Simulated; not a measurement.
Complexes of Cu with 10 d electrons: r2SCAN-D4/def2-TZVP single points on relaxed structures, gas phase. Binding counts from free atoms in the multiplicity of their measured ground term, without zero-point energy. Names give formal oxidation states. A dash marks a value that wasn't run or was left out as unsound. The structures are stationary points that may keep the symmetry of their start. Remarks come from the PBE and PBE0 runs and from stability tests at other levels; not every state was tested. HOMO above LUMO (over both spins in singlets and doublets, within one spin in higher multiplets; at PBE or PBE0), or a gap under 0.15 eV within one spin, warns that the state may not be the lowest or that an electron is smeared out.

| species | atoms | state | geometry | HOMO (eV) | LUMO (eV) | gap (eV) | vertical IE (eV) | vertical triplet (eV) | binding per atom (eV) | point group (within 0.1 Å) | remarks |
| --- | --- | --- | --- | --- | --- | --- | --- | --- | --- | --- | --- |
| CuCp(CO) (C6H5CuO) | 13 | singlet | PBE-D4/def2-SVP | -5.61 | -2.10 | 3.51 | – | 3.62 | 4.89 | C5v | gap within one spin near zero at PBE or PBE0 (+1 doublet) |
| Cu(amdMe)(CNtBu) (C9H18CuN3) | 31 | singlet | PBE-D4/def2-SVP | -3.80 | -1.11 | 2.69 | – | 2.99 | 4.18 | – | – |
| Cu(AsH3)(OH) (CuAsOH4) | 7 | singlet | PBE-D4/def2-TZVP | -4.99 | -1.29 | 3.70 | 8.27 | 4.11 | 2.71 | – | – |
| [Cu(NH3)3]+ (CuN3H9⁺) | 13 | singlet | PBE-D4/def2-SVP | -8.38 | -4.56 | 3.82 | 12.50 | 4.38 | – | – | – |
| Cu(CO)(OMe) (C2H3CuO2) | 8 | singlet | PBE-D4/def2-SVP | -5.65 | -3.00 | 2.65 | 8.61 | 3.28 | 4.17 | – | – |
| Cu(PH3)(SMe) (CH6CuPS) | 10 | singlet | PBE0-D4/def2-SVP | -4.46 | -1.51 | 2.96 | 7.25 | 3.48 | 3.14 | – | – |
| Cu(acac)(C2Me2) (C9H13CuO2) | 25 | singlet | PBE-D4/def2-SVP | -5.08 | -1.48 | 3.60 | – | – | 4.47 | C2 | gap within one spin near zero at PBE or PBE0 (+1 doublet) |
| Cu(IH)(NCS) (C4H4CuN3S) | 13 | singlet | PBE-D4/def2-SVP | -4.69 | -1.84 | 2.85 | – | 3.60 | 4.53 | C2v | – |
| Cu(AsH3)(OMe) (CH6AsCuO) | 10 | singlet | r2SCAN-D4/def2-SVP | -4.62 | -1.30 | 3.32 | 7.58 | 3.85 | 3.12 | – | – |

The gap (eV) runs from 2.65 (Cu(CO)(OMe)) to 3.82 ([Cu(NH3)3]+). The vertical IE (eV) runs from 7.25 (Cu(PH3)(SMe)) to 12.50 ([Cu(NH3)3]+). The vertical triplet (eV) runs from 2.99 (Cu(amdMe)(CNtBu)) to 4.38 ([Cu(NH3)3]+).

Run times: 41 of the runs behind this (inputs of 7 to 31 atoms) needed 2 s to 3.1 min of wall time each (median 8 s), on 2 to 4 threads of various AMD EPYC, Arm Neoverse and Intel Xeon processors, plus one NVIDIA H100 GPU for 4 of the runs. Among them: PBE0-D4/def2-TZVP single point (9 runs, 7 to 31 atoms), 2 to 16 s each on 2 to 4 threads, plus one NVIDIA H100 GPU for one of the runs; r2SCAN-D4/def2-SVP relaxation (10 atoms), 24 s on 4 threads. Launch command of the longest: `dft run in.yaml --threads 4 --pin off --events-out ev --progress --plain --max-ram 4787MiB`. Each time covers all that its run computed. The hosts and some GPUs were shared with other jobs. The program was a development build.
